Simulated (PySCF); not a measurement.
PySCF job for Ga(H)2(OH)(AsH3) (AsGaH6O), SMILES [AsH3].[OH][GaH2] (of its parts, which are bonded in the computed structure), neutral, multiplicity 1, HF/def2-TZVP. Geometry optimised at PBE0-D3(BJ)/def2-SVP. The structure was generated by enumeration; whether it is a known compound was not checked.

```python
import numpy as np
from pyscf import gto, scf, dft, lo
from pyscf.data import radii
from pyscf.prop.polarizability import rks as pol

mol = gto.M(
    atom='''
    Ga   -0.91624475   -0.16869702    0.92740586
    H    -0.29755792   -1.20582688    1.93558137
    H    -2.21533700   -0.35636358    0.07440774
    O    -0.43314897    1.57356464    1.11677387
    H     0.21125998    1.71735386    1.81634203
    As    0.90550699   -0.22494281   -1.10911187
    H     2.27684085    0.25835321   -0.69217112
    H     0.62512279    0.89124254   -2.08758354
    H     1.38671951   -1.24055569   -2.12965718
    ''',
    basis='def2-TZVP',
    charge=0,
    spin=0,
    max_memory=1600,
    verbose=4,
)
mf = scf.RHF(mol).density_fit(auxbasis='def2-universal-jkfit')
mf.conv_tol = 1e-10
mf.max_cycle = 100
mf.kernel()
mf.analyze()

dm = mf.make_rdm1()
dma, dmb = (dm[0], dm[1]) if dm.ndim == 3 else (dm / 2, dm / 2)
S, Zs, sl = mol.intor('int1e_ovlp'), mol.atom_charges(), mol.aoslice_by_atom()[:, 2:]
def atom_sum(d, blocks=sl):
    return np.array([d[p0:p1].sum() for p0, p1 in blocks])
pop = {'Mulliken': (atom_sum(np.diag(dma @ S)), atom_sum(np.diag(dmb @ S)))}
for name, c in (('lowdin', lo.orth_ao(mol, 'lowdin', pre_orth_ao=None)), ('meta_lowdin', lo.orth_ao(mol, 'meta_lowdin'))):
    c = S @ c
    pop[name] = (atom_sum(np.diag(c.T @ dma @ c)), atom_sum(np.diag(c.T @ dmb @ c)))
orbo = mf.mo_coeff[:, mf.mo_occ > 0]
c = S @ lo.vec_lowdin(lo.iao.iao(mol, orbo), S)
ref = lo.iao.reference_mol(mol).aoslice_by_atom()[:, 2:]
pop['IAO'] = (atom_sum(np.diag(c.T @ dma @ c), ref), atom_sum(np.diag(c.T @ dmb @ c), ref))
for name, (a, b) in pop.items():
    print(name, 'charges', (Zs - a - b).round(4), 'spin', (a - b).round(4))
PS, RS = (dma + dmb) @ S, (dma - dmb) @ S
mayer = np.array([[(PS[a:b, c:d] * PS[c:d, a:b].T + RS[a:b, c:d] * RS[c:d, a:b].T).sum() for c, d in sl] for a, b in sl])
c = S @ lo.orth_ao(mol, 'lowdin', pre_orth_ao=None)
wa, wb = c.T @ dma @ c, c.T @ dmb @ c
wiberg = np.array([[2 * (wa[a:b, e:f]**2 + wb[a:b, e:f]**2).sum() for e, f in sl] for a, b in sl])
for i in range(mol.natm):
    for j in range(i):
        if max(mayer[i, j], wiberg[i, j]) > 0.1:
            print(f'bond order {mol.atom_symbol(j)}{j + 1}-{mol.atom_symbol(i)}{i + 1}: Mayer {mayer[i, j]:.3f}, Wiberg (Lowdin) {wiberg[i, j]:.3f}')
# multipoles about the centre of nuclear charge
Zn = np.array([gto.charge(mol.atom_pure_symbol(i)) for i in range(mol.natm)])
O = Zn @ mol.atom_coords() / Zn.sum()
R = mol.atom_coords() - O
with mol.with_common_orig(O):
    r, rr = mol.intor('int1e_r'), mol.intor('int1e_rr').reshape(3, 3, mol.nao, mol.nao)
dip = (Zs @ R - np.einsum('xij,ij->x', r, dma + dmb)) * 2.541746473
q2 = np.einsum('a,ax,ay->xy', Zs, R, R) - np.einsum('xyij,ij->xy', rr, dma + dmb)
quad = (1.5 * q2 - 0.5 * np.trace(q2) * np.eye(3)) * 1.3450342
print('dipole / D', dip.round(4), 'traceless quadrupole (Buckingham) / D A', quad.round(4))
# charges fitted to the electrostatic potential on shells of 1.4 to 2.0 van der Waals radii
rv = radii.VDW[Zn]
leb = dft.LebedevGrid.MakeAngularGrid(50)[:, :3]
pts = np.vstack([p for s in (1.4, 1.6, 1.8, 2.0) for i in range(mol.natm) for p in [mol.atom_coord(i) + s * rv[i] * leb]
                 for p in [p[(np.linalg.norm(p[:, None] - mol.atom_coords(), axis=2) >= s * rv - 1e-6).all(1)]]])
A = 1 / np.linalg.norm(pts[:, None] - mol.atom_coords(), axis=2)
V = A @ Zs - np.hstack([np.einsum('gij,ij->g', mol.intor('int1e_grids', grids=p), dma + dmb) for p in np.array_split(pts, 40)])
n = mol.natm
esp = np.linalg.solve(np.block([[A.T @ A, np.ones((n, 1))], [np.ones((1, n)), np.zeros((1, 1))]]), np.r_[A.T @ V, mol.charge])[:n]
print('ESP charges', esp.round(4))
p = pol.Polarizability(mf)
p.max_cycle_cphf = 60
try:
    alpha = p.polarizability()
except RuntimeError as err:
    print('polarisability failed:', err)
```

It prints:

```
PySCF version 2.14.0

[INPUT] verbose = 4
[INPUT] num. atoms = 9
[INPUT] num. electrons = 78
[INPUT] charge = 0
[INPUT] spin (= nelec alpha-beta = 2S) = 0
[INPUT] symmetry False subgroup None
[INPUT] Mole.unit = angstrom
[INPUT] Symbol           X                Y                Z      unit          X                Y                Z       unit  Magmom
[INPUT]  1 Ga    -0.916244750000  -0.168697020000   0.927405860000 AA   -1.731451640571  -0.318791165830   1.752543081717 Bohr   0.0
[INPUT]  2 H     -0.297557920000  -1.205826880000   1.935581370000 AA   -0.562302974995  -2.278682556839   3.657718681110 Bohr   0.0
[INPUT]  3 H     -2.215337000000  -0.356363580000   0.074407740000 AA   -4.186380203616  -0.673429566970   0.140610250148 Bohr   0.0
[INPUT]  4 O     -0.433148970000   1.573564640000   1.116773870000 AA   -0.818532924437   2.973606208900   2.110396757371 Bohr   0.0
[INPUT]  5 H      0.211259980000   1.717353860000   1.816342030000 AA    0.399223503281   3.245328454365   3.432388985237 Bohr   0.0
[INPUT]  6 As     0.905506990000  -0.224942810000  -1.109111870000 AA    1.711160214979  -0.425080304590  -2.095917675804 Bohr   0.0
[INPUT]  7 H      2.276840850000   0.258353210000  -0.692171120000 AA    4.302605635722   0.488216810302  -1.308013848133 Bohr   0.0
[INPUT]  8 H      0.625122790000   0.891242540000  -2.087583540000 AA    1.181310867324   1.684204311162  -3.944961152750 Bohr   0.0
[INPUT]  9 H      1.386719510000  -1.240555690000  -2.129657180000 AA    2.620520085491  -2.344310496371  -4.024468809414 Bohr   0.0

nuclear repulsion = 418.487293276577
number of shells = 67
number of NR pGTOs = 297
number of NR cGTOs = 163
basis = def2-TZVP
ecp = {}


[settings echo left out]
init E= -4234.26537465321
  HOMO = -0.305177907513938  LUMO = 0.0313582823065024  gap/eV = 9.15762
cycle= 1 E= -4235.73437241197  delta_E= -1.47  |g|= 0.697  |ddm|= 2.08
  HOMO = -0.319250612119491  LUMO = 0.0849059933092354  gap/eV = 10.99766
[...]
MO #76  energy= 0.991258759978007  occ= 0
MO #77  energy= 1.03161872313428   occ= 0
MO #78  energy= 1.05483966149601   occ= 0
MO #79  energy= 1.1062547759822    occ= 0
MO #80  energy= 1.11707034505375   occ= 0
MO #81  energy= 1.15307269605277   occ= 0
MO #82  energy= 1.17405834948838   occ= 0
MO #83  energy= 1.18468304327537   occ= 0
MO #84  energy= 1.2230334615333    occ= 0
MO #85  energy= 1.23541945551269   occ= 0
MO #86  energy= 1.24158961838696   occ= 0
MO #87  energy= 1.24583043977678   occ= 0
MO #88  energy= 1.27573787934912   occ= 0
MO #89  energy= 1.30465077998098   occ= 0
MO #90  energy= 1.33112463022183   occ= 0
MO #91  energy= 1.36048920494267   occ= 0
MO #92  energy= 1.41057180785077   occ= 0
MO #93  energy= 1.45209221123922   occ= 0
MO #94  energy= 1.48252124179829   occ= 0
MO #95  energy= 1.52156985081069   occ= 0
MO #96  energy= 1.55010106786888   occ= 0
MO #97  energy= 1.58838469394139   occ= 0
MO #98  energy= 1.60261693120726   occ= 0
MO #99  energy= 1.66454421488521   occ= 0
MO #100 energy= 1.69658121458668   occ= 0
MO #101 energy= 1.85319543211758   occ= 0
MO #102 energy= 1.95852710674782   occ= 0
MO #103 energy= 1.99052140282701   occ= 0
MO #104 energy= 2.01035940662126   occ= 0
MO #105 energy= 2.03234160257836   occ= 0
MO #106 energy= 2.05174197934956   occ= 0
MO #107 energy= 2.10079072509534   occ= 0
MO #108 energy= 2.14043932257017   occ= 0
MO #109 energy= 2.16483101198586   occ= 0
MO #110 energy= 2.19955306532789   occ= 0
MO #111 energy= 2.2352316756504    occ= 0
MO #112 energy= 2.24635144152525   occ= 0
MO #113 energy= 2.2698093572484    occ= 0
MO #114 energy= 2.3568240571999    occ= 0
MO #115 energy= 2.46956591814502   occ= 0
MO #116 energy= 2.49244238412627   occ= 0
MO #117 energy= 2.51714805903235   occ= 0
MO #118 energy= 2.53878142547685   occ= 0
MO #119 energy= 2.57699366732196   occ= 0
MO #120 energy= 2.59051881799779   occ= 0
MO #121 energy= 2.63600255816066   occ= 0
MO #122 energy= 2.64675615715985   occ= 0
MO #123 energy= 2.66640687372683   occ= 0
MO #124 energy= 2.71820827064873   occ= 0
MO #125 energy= 2.73565449812863   occ= 0
MO #126 energy= 2.74323468159066   occ= 0
MO #127 energy= 2.75373617811088   occ= 0
MO #128 energy= 2.7821087128049    occ= 0
MO #129 energy= 2.84577587429401   occ= 0
MO #130 energy= 2.87787676557323   occ= 0
MO #131 energy= 2.99096939328864   occ= 0
MO #132 energy= 3.07333259226253   occ= 0
MO #133 energy= 3.12265501986529   occ= 0
MO #134 energy= 3.17690600409377   occ= 0
MO #135 energy= 3.21056282410124   occ= 0
MO #136 energy= 3.2626629516171    occ= 0
MO #137 energy= 3.3058182632951    occ= 0
MO #138 energy= 3.34008710839104   occ= 0
MO #139 energy= 3.46704603537038   occ= 0
MO #140 energy= 3.49271525092675   occ= 0
MO #141 energy= 3.63324226027357   occ= 0
MO #142 energy= 3.73354681073147   occ= 0
MO #143 energy= 3.86230826564981   occ= 0
MO #144 energy= 3.88698550949638   occ= 0
MO #145 energy= 4.03890132782351   occ= 0
MO #146 energy= 4.17134820823468   occ= 0
MO #147 energy= 4.22297651334699   occ= 0
MO #148 energy= 4.45386535039418   occ= 0
MO #149 energy= 5.62182848824072   occ= 0
MO #150 energy= 5.63644146179177   occ= 0
MO #151 energy= 5.67658498368023   occ= 0
MO #152 energy= 5.7023098624769    occ= 0
MO #153 energy= 5.85226640705596   occ= 0
MO #154 energy= 5.90669532116247   occ= 0
MO #155 energy= 5.98111571574821   occ= 0
MO #156 energy= 6.59474035294855   occ= 0
MO #157 energy= 6.74917896779168   occ= 0
MO #158 energy= 6.92311140188372   occ= 0
MO #159 energy= 7.081416177564     occ= 0
MO #160 energy= 7.11234653679402   occ= 0
MO #161 energy= 7.38809187233711   occ= 0
MO #162 energy= 7.54725111961796   occ= 0
MO #163 energy= 45.0711638391496   occ= 0
 ** Mulliken pop on meta-lowdin orthogonal AOs  **
 ** Mulliken pop  **
pop of  0 Ga 1s           1.99998
pop of  0 Ga 2s           1.99976
pop of  0 Ga 3s           1.99731
pop of  0 Ga 4s           0.89963
pop of  0 Ga 5s           0.00245
pop of  0 Ga 6s           0.00099
pop of  0 Ga 2px          1.99998
pop of  0 Ga 2py          1.99998
pop of  0 Ga 2pz          1.99998
pop of  0 Ga 3px          1.99984
pop of  0 Ga 3py          1.99985
pop of  0 Ga 3pz          1.99983
pop of  0 Ga 4px          0.56882
pop of  0 Ga 4py          0.42232
pop of  0 Ga 4pz          0.50736
pop of  0 Ga 5px          0.00583
pop of  0 Ga 5py          0.00941
pop of  0 Ga 5pz          0.00508
pop of  0 Ga 6px          0.00036
pop of  0 Ga 6py          0.00029
pop of  0 Ga 6pz          0.00039
pop of  0 Ga 3dxy         1.99963
pop of  0 Ga 3dyz         1.99960
pop of  0 Ga 3dz^2        1.99964
pop of  0 Ga 3dxz         1.99926
pop of  0 Ga 3dx2-y2      1.99915
pop of  0 Ga 4dxy         0.00380
pop of  0 Ga 4dyz         0.00356
pop of  0 Ga 4dz^2        0.00106
pop of  0 Ga 4dxz         0.00299
pop of  0 Ga 4dx2-y2      0.00358
pop of  0 Ga 5dxy         0.00295
pop of  0 Ga 5dyz         0.00228
pop of  0 Ga 5dz^2        0.00097
pop of  0 Ga 5dxz         0.00163
pop of  0 Ga 5dx2-y2      0.00168
pop of  0 Ga 6dxy         0.00039
pop of  0 Ga 6dyz         0.00036
pop of  0 Ga 6dz^2        0.00054
pop of  0 Ga 6dxz         0.00029
pop of  0 Ga 6dx2-y2      0.00029
pop of  0 Ga 4f-3         0.00065
pop of  0 Ga 4f-2         0.00020
pop of  0 Ga 4f-1         0.00026
pop of  0 Ga 4f+0         0.00031
pop of  0 Ga 4f+1         0.00040
pop of  0 Ga 4f+2         0.00110
pop of  0 Ga 4f+3         0.00053
pop of  1 H 1s            1.14755
pop of  1 H 2s            0.00104
pop of  1 H 3s            0.00129
pop of  1 H 2px           0.00042
pop of  1 H 2py           0.00109
pop of  1 H 2pz           0.00108
pop of  2 H 1s            1.13769
pop of  2 H 2s            0.00080
pop of  2 H 3s            0.00095
pop of  2 H 2px           0.00174
pop of  2 H 2py           0.00007
pop of  2 H 2pz           0.00076
pop of  3 O 1s            1.99999
pop of  3 O 2s            1.66582
pop of  3 O 3s            0.00283
pop of  3 O 4s            0.00093
pop of  3 O 5s            0.00006
pop of  3 O 2px           1.70094
pop of  3 O 2py           1.74986
pop of  3 O 2pz           1.68339
pop of  3 O 3px           0.00564
pop of  3 O 3py           0.00641
pop of  3 O 3pz           0.00557
pop of  3 O 4px           0.00102
pop of  3 O 4py           0.00164
pop of  3 O 4pz           0.00110
pop of  3 O 3dxy          0.00098
pop of  3 O 3dyz          0.00098
pop of  3 O 3dz^2         0.00144
pop of  3 O 3dxz          0.00358
pop of  3 O 3dx2-y2       0.00203
pop of  3 O 4dxy          0.00011
pop of  3 O 4dyz          0.00010
pop of  3 O 4dz^2         0.00008
pop of  3 O 4dxz          0.00014
pop of  3 O 4dx2-y2       0.00016
pop of  3 O 4f-3          0.00005
pop of  3 O 4f-2          0.00009
pop of  3 O 4f-1          0.00003
pop of  3 O 4f+0          0.00004
pop of  3 O 4f+1          0.00027
pop of  3 O 4f+2          0.00019
pop of  3 O 4f+3          0.00006
pop of  4 H 1s            0.66065
pop of  4 H 2s            0.00683
pop of  4 H 3s            0.00477
pop of  4 H 2px           0.00146
pop of  4 H 2py           0.00152
pop of  4 H 2pz           0.00149
pop of  5 As 1s           1.99997
pop of  5 As 2s           1.99977
pop of  5 As 3s           1.99912
pop of  5 As 4s           1.43643
pop of  5 As 5s           0.00172
pop of  5 As 6s           0.00168
pop of  5 As 2px          1.99998
pop of  5 As 2py          1.99998
pop of  5 As 2pz          1.99998
pop of  5 As 3px          1.99989
pop of  5 As 3py          1.99988
pop of  5 As 3pz          1.99989
pop of  5 As 4px          1.11515
pop of  5 As 4py          0.93755
pop of  5 As 4pz          1.12020
pop of  5 As 5px          0.00813
pop of  5 As 5py          0.01060
pop of  5 As 5pz          0.00768
pop of  5 As 6px          0.00147
pop of  5 As 6py          0.00238
pop of  5 As 6pz          0.00135
pop of  5 As 3dxy         1.99992
pop of  5 As 3dyz         1.99985
pop of  5 As 3dz^2        1.99995
pop of  5 As 3dxz         1.99992
pop of  5 As 3dx2-y2      1.99990
pop of  5 As 4dxy         0.00326
pop of  5 As 4dyz         0.01010
pop of  5 As 4dz^2        0.00138
pop of  5 As 4dxz         0.00379
pop of  5 As 4dx2-y2      0.00561
pop of  5 As 5dxy         0.00052
pop of  5 As 5dyz         0.00143
pop of  5 As 5dz^2        0.00047
pop of  5 As 5dxz         0.00054
pop of  5 As 5dx2-y2      0.00067
pop of  5 As 6dxy         0.00001
pop of  5 As 6dyz         0.00002
pop of  5 As 6dz^2        0.00001
pop of  5 As 6dxz         0.00002
pop of  5 As 6dx2-y2      0.00001
pop of  5 As 4f-3         0.00009
pop of  5 As 4f-2         0.00065
pop of  5 As 4f-1         0.00013
pop of  5 As 4f+0         0.00003
pop of  5 As 4f+1         0.00014
pop of  5 As 4f+2         0.00100
pop of  5 As 4f+3         0.00011
pop of  6 H 1s            1.01487
pop of  6 H 2s            0.00514
pop of  6 H 3s            0.00059
pop of  6 H 2px           0.00409
pop of  6 H 2py           0.00058
pop of  6 H 2pz           0.00033
pop of  7 H 1s            1.00614
pop of  7 H 2s            0.00557
pop of  7 H 3s            0.00056
pop of  7 H 2px           0.00016
pop of  7 H 2py           0.00287
pop of  7 H 2pz           0.00205
pop of  8 H 1s            1.02065
pop of  8 H 2s            0.00525
pop of  8 H 3s            0.00065
pop of  8 H 2px           0.00058
pop of  8 H 2py           0.00197
pop of  8 H 2pz           0.00232
 [note: PySCF takes these on meta-Lowdin orbitals]
 ** Mulliken atomic charges  **
charge of    0Ga =      0.55346
charge of    1H =     -0.15247
charge of    2H =     -0.14202
charge of    3O =     -0.83554
charge of    4H =      0.32328
charge of    5As =      0.32766
charge of    6H =     -0.02560
charge of    7H =     -0.01735
charge of    8H =     -0.03142
Dipole moment(X, Y, Z, Debye):  2.69561, -1.29082, -1.46345
Mulliken charges [ 0.6172 -0.1613 -0.1539 -0.7517  0.3227 -0.0703  0.0629  0.0751  0.0592] spin [0. 0. 0. 0. 0. 0. 0. 0. 0.]
lowdin charges [-0.0238 -0.1348 -0.1287 -0.3138  0.1535  0.524  -0.0251 -0.0182 -0.0331] spin [0. 0. 0. 0. 0. 0. 0. 0. 0.]
meta_lowdin charges [ 0.5535 -0.1525 -0.142  -0.8355  0.3233  0.3277 -0.0256 -0.0173 -0.0314] spin [0. 0. 0. 0. 0. 0. 0. 0. 0.]
IAO charges [ 0.7066 -0.22   -0.2082 -0.881   0.3406  0.4132 -0.0507 -0.0417 -0.0589] spin [0. 0. 0. 0. 0. 0. 0. 0. 0.]
bond order Ga1-H2: Mayer 0.948, Wiberg (Lowdin) 0.953
bond order Ga1-H3: Mayer 0.957, Wiberg (Lowdin) 0.952
bond order Ga1-O4: Mayer 0.865, Wiberg (Lowdin) 1.367
bond order O4-H5: Mayer 0.892, Wiberg (Lowdin) 1.065
bond order Ga1-As6: Mayer 0.260, Wiberg (Lowdin) 0.788
bond order As6-H7: Mayer 0.974, Wiberg (Lowdin) 1.000
bond order As6-H8: Mayer 0.975, Wiberg (Lowdin) 0.999
bond order As6-H9: Mayer 0.964, Wiberg (Lowdin) 1.003
dipole / D [ 2.6956 -1.2908 -1.4634] traceless quadrupole (Buckingham) / D A [[ 0.1348  2.5401 -0.8332]
 [ 2.5401 -6.1249  2.6234]
 [-0.8332  2.6234  5.9902]]
ESP charges [ 0.7928 -0.2956 -0.2594 -0.7996  0.3801  0.0806  0.0304  0.0519  0.0188]
Isotropic polarizability 61.6397587098
Polarizability anisotropy 7.9982272859
```

Self-consistency was reached. The polarizability anisotropy that PySCF prints uses only the diagonal elements of the tensor in the input frame. Here the xz element is sizeable (-5.73 bohr^3), so the full, rotation-invariant anisotropy is larger than the printed value.
